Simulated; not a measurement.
All-electron atom: the nobelium ion No83+ in [Ar] 3d1. Method: Dirac Kohn-Sham, relativistic LDA (MacDonald-Vosko exchange, VWN5 correlation), spin-unpolarised, spherical densities, finite nucleus; open shells fill j = l - 1/2 first; Fermi nuclear charge, rms radius 5.9 fm (estimated from 0.836 A^(1/3) + 0.57 fm); computed with a radial shooting solver on a logarithmic mesh with Libxc functionals.

Spin-orbit splittings of the eigenvalues, e(l+1/2) - e(l-1/2), with zeta = 2 splitting/(2l+1) and mean radii in bohr:

[
 {"shell": "2p", "occ.": "6", "splitting (eV)": "6455", "zeta (eV)": "4303", "<r> j=l-1/2": "0.03804", "<r> j=l+1/2": "0.04940"},
 {"shell": "3p", "occ.": "6", "splitting (eV)": "1730", "zeta (eV)": "1154", "<r> j=l-1/2": "0.1111", "<r> j=l+1/2": "0.1287"},
 {"shell": "3d", "occ.": "1", "splitting (eV)": "350.7", "zeta (eV)": "140.3", "<r> j=l-1/2": "0.1090", "<r> j=l+1/2": "0.1141"}
]

Timing: the calculation behind this took 0.05 s of wall time on one thread (processor not recorded).
